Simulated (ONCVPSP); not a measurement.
Before and after: ONCV potential for U (Z = 92)

```json
{"Element": "uranium", "Generator": "ONCVPSP 4.0.1", "Type": "optimised norm-conserving Vanderbilt (ONCV)", "Functional": "PBE", "Relativity": "scalar-relativistic", "Frozen core": "[Xe] 4f14 5d10", "Valence charge": "14", "Reference configuration": "5f3 6s2 6p6 6d1 7s1.5 7p0.5", "Partial waves": "6s+7s: rc 2.35 bohr, ncon 4, nbas 8, qcut 4 1/bohr, 2 projectors; 6p+7p: rc 2.75 bohr, ncon 5, nbas 9, qcut 6.3 1/bohr, 2 projectors; 6d: rc 3.60 bohr, ncon 4, nbas 8, qcut 3.8 1/bohr, 2 projectors, debl 2.1 Ha; 5f: rc 1.40 bohr, ncon 4, nbas 8, qcut 8.5 1/bohr, 1 projector", "Local potential": "polynomial inside 0.90 bohr (lpopt 1, dvloc0 0 Ha)", "Core correction": "none"}
```

Change: local potential polynomial inside 0.90 bohr (lpopt 1, dvloc0 7.5 Ha).

Cutoffs: the cutoffs (Ha) at which the residual kinetic energy of the hardest occupied pseudo-wave falls to 1 and 0.1 mHa per electron; they do not see the model core or the augmentation charge, which bear on the density cutoff. Errors are all-electron minus pseudo energies relative to the spin-unpolarised reference configuration.

Problem. What does the change do?

Solution. The potential gets neither clearly harder nor softer (81 Ha and 136 Ha → 81 Ha and 136 Ha); both files keep a bound ghost (p, s); the lowest positive-energy flag moves from d at 12.1 eV to d at 43.2 eV; the errors of the 4 common tests hardly move; the range in which the d phases agree widens (upper end 0.4 → 3.1).

```tsv
quantity	base	changed
cutoff, loose	81 Ha	81 Ha
cutoff, tight	136 Ha	136 Ha
bound ghosts	s, p	s, p
GHOST(+) flags under 300 eV	d at 12.1 eV	d at 43.2 eV
error for 5f3 6s2 6p6 6d1 7s2 7p0, meV [ΔE -1.57 eV]	+0.8	+0.8
error for 5f3 6s2 6p6 6d1 7s1 7p0, meV [ΔE 5.14 eV]	-3.0	-3.1
error for 5f3 6s2 6p6 6d1 7s0 7p0, meV [ΔE 17.19 eV]	-9.6	-9.6
error for 5f4 6s2 6p6 6d0 7s1 7p0, meV [ΔE 4.53 eV]	-50	-53
s: phases at 2.39 bohr within 0.05 rad from the reference energy up to (Ha; the scan ends near 5)	2.7	3.3
p: phases at 2.79 bohr within 0.05 rad from the reference energy up to (Ha; the scan ends near 5)	4.1	4.3
d: phases at 3.65 bohr within 0.05 rad from the reference energy up to (Ha; the scan ends near 5)	0.4	3.1
f: phases at 1.42 bohr within 0.05 rad from the reference energy up to (Ha; the scan ends near 5)	4.2	4.2
```

 A true bound ghost makes a file unfit for plane-wave use even where its test errors are small: the radial tests pick states by their node count and pass the ghost by.

The phases are scanned on a grid, which can step over a narrow ghost, so a range of agreement may be shorter than given.

Of two timed runs behind this, the shorter took 4.9 s of wall time and the longer 5 s, on one thread (processor not recorded).
